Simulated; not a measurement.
Reactions of CH5FOSi, SMILES `OC[SiH2]F`.

Gas-phase electronic energies from the program, PBE0-D4/def2-TZVP geometries. CCSD(T)/CBS is the MP2 limit (def2-TZVPP, def2-QZVPP) plus CCSD(T) − MP2 in def2-TZVPP, frozen cores. This one scheme is used for every species. Functionals use def2-TZVPP. B3LYP here is the variant with VWN-RPA as its local correlation; programs differ in this. def2 core potentials past Kr. For Br, Ga, Ge, Te outer-core shells are correlated without core-valence functions, which leaves a few kJ/mol of doubt a bond. Scalar relativity is left out up to krypton. Each species was taken in one conformer, which may not be the lowest. Close contacts that the SMILES don't draw, and that count in the energies: Br···B 2.32 Å in `BCBr`.

```tsv
reaction	B3LYP-D4 (kJ/mol)
`OC[SiH2]F` + `O[SiH2]O` → `OCO[SiH2]O` + `F[SiH3]`	28
`OC[SiH2]F` + `OBCBr` → `OC[SiH](O)F` + `BCBr`	22
`OC[SiH2]F` + `O=CB[TeH]` → `OC[SiH2][TeH]` + `O=CBF`	16
`OC[SiH2]F` + `O[SiH2][S][GeH3]` → `O[SiH2]S[SiH2]F` + `O[CH2][GeH3]`	-6
`OC[SiH2]F` + `[OH][GaH][SH]` → `[OH][Ga]([SH])[SiH2]F` + CH₃OH	-24
`OC[SiH2]F` + acetylene → `C#C[SiH2]CO` + H–F	94
`OC[SiH2]F` + `C[SiH2]O` → `C[SiH2]O[SiH2]F` + CH₃OH	-148
`OC[SiH2]F` + H₂Te → `F[SiH2]C[TeH]` + H₂O	-76
`OC[SiH2]F` + silanol → `OC[SiH2]O[SiH3]` + H–F	18
`OC[SiH2]F` + `N[SiH2][SiH3]` → `F[SiH2]N[SiH2][SiH3]` + CH₃OH	-95
```

(1) Give the CCSD(T)/CBS values in the same order. (An estimate is asked.)

Largest T1 diagnostic: 0.017, for `O=CB[TeH]`.

Results:

(1) The program gave: 32, 14, 19, -10, -21, 90, -148, -93, 16, -97 kJ/mol.

Wall times of runs on species here (2 to 13 atoms): PBE0-D4/def2-TZVPP single point (28 runs), 0.15 to 7.5 s each on 2 to 4 threads; CCSD(T)/def2-TZVPP single point (28 runs), 0.25 s to 6.1 min each on 2 to 4 threads, plus one NVIDIA H100 GPU for one of the runs. They ran on various AMD EPYC, Arm Neoverse and Intel Xeon processors (where recorded). Some hosts and some GPUs were shared, and the program was a development build.
